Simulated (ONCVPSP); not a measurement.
# Configuration tests for lithium (ONCV)

Li (Z = 3), optimised norm-conserving Vanderbilt (ONCV), made with ONCVPSP 4.0.1 (LDA (Perdew-Wang 92), scalar-relativistic). Core [He], reference 2s0.5 2p0.5. Waves: 2s: rc 2.70 bohr, ncon 4, nbas 7, qcut 2.1 1/bohr, local; 2p: rc 4.00 bohr, ncon 3, nbas 7, qcut 2.4 1/bohr, 2 projectors, debl 2 Ha; d scattering state at 0.19 Ha: rc 3.20 bohr, ncon 4, nbas 8, qcut 3.4 1/bohr, 2 projectors, debl 3 Ha. Local part: the s channel. Core correction: none.

Energies are relative to the spin-unpolarised reference configuration 2s0.5 2p0.5; without spin polarisation the order of configurations can differ from experiment.

```
valence configuration  charge  ΔE all-electron (eV)  error AE − PS (meV)
              2s1 2p0       0                -0.874                 -0.5
            2s0.5 2p0    +0.5                 1.169                 +5.0
              2s0 2p1       0                 0.878                 -0.5
```

Note: no bound ghost flagged; GHOST(+) flagged for p at 57.4 eV.

Run time: the ONCVPSP run behind this needed 2.9 s of wall time on one thread (processor not recorded).
